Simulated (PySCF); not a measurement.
Trends in electronic spectra. The calculation used TDDFT PBE0/def2-SVPD, vertical, gas phase, core orbitals frozen in the response in PySCF 2.14.0, density-fitted response routines. Geometries: GFN2-xTB; one conformer of each isolated species. Triplets are in the Tamm–Dancoff approximation.

**Question.** Rank by computed lowest singlet excitation energy, lowest first.
A. `o1cc(C(F)=C(F)F)oc1=O`
B. `C#CC1=CC=CC(O)=C1`
C. `[O-][n+]1cccnc1Cl`
D. `N#C[Si](C#N)(C#N)C#N`

**Answer.** C (4.10 eV), B (4.78 eV), A (5.37 eV), D (6.61 eV).

```csv
SMILES,S1 (eV),f (S1),first f ≥ 0.01 (nm),T1 (eV),HOMO (eV),S1 mainly
[O-][n+]1cccnc1Cl,4.10,0.000,294,2.62,-7.03,H-1→L (91%)
C#Cc1cccc(O)c1,4.78,0.081,260,3.49,-6.70,H→L (69%)
O=c1occ(C(F)=C(F)F)o1,5.37,0.490,231,3.00,-7.23,H→L (95%)
N#C[Si](C#N)(C#N)C#N,6.61,0.000,–,5.60,-11.47,H-2/H-1/H→L/L+1/L+2 (≥45%)
```

H and L stand for HOMO and LUMO; a dash means that no computed state gives the value. A slash joins orbitals within 0.01 eV of each other, whose weights are summed (≥ marks a lower bound).

- `[O-][n+]1cccnc1Cl`: Löwdin shares by element: HOMO oxygen 43%, carbon 22% or more, nitrogen 12% or more (atoms not listed hold the other 23%); LUMO carbon 37% or more, nitrogen 34% (atoms not listed hold the other 29%).
- `C#Cc1cccc(O)c1`: Löwdin shares by element: HOMO carbon 47% or more, oxygen 13% (atoms not listed hold the other 40%); LUMO carbon 58% or more (atoms not listed hold the other 42%).
- `O=c1occ(C(F)=C(F)F)o1`: Löwdin shares by element: HOMO carbon 62% or more (atoms not listed hold the other 38%); LUMO carbon 72% or more (atoms not listed hold the other 29%).
- `N#C[Si](C#N)(C#N)C#N`: Löwdin shares by element: HOMO (one of a set within 0.03 eV) nitrogen 39% or more, carbon 33% or more (atoms not listed hold the other 29%); LUMO (one of a set within 0.03 eV) carbon 32% or more, silicon 24% (atoms not listed hold the other 44%).

Run times: 4 timed runs behind this (TDDFT PBE0/def2-SVPD; inputs of 9 to 15 atoms) needed 26 to 52 s of wall time each, on one thread of Arm Neoverse V1 (where recorded). Some hosts were shared with other jobs.
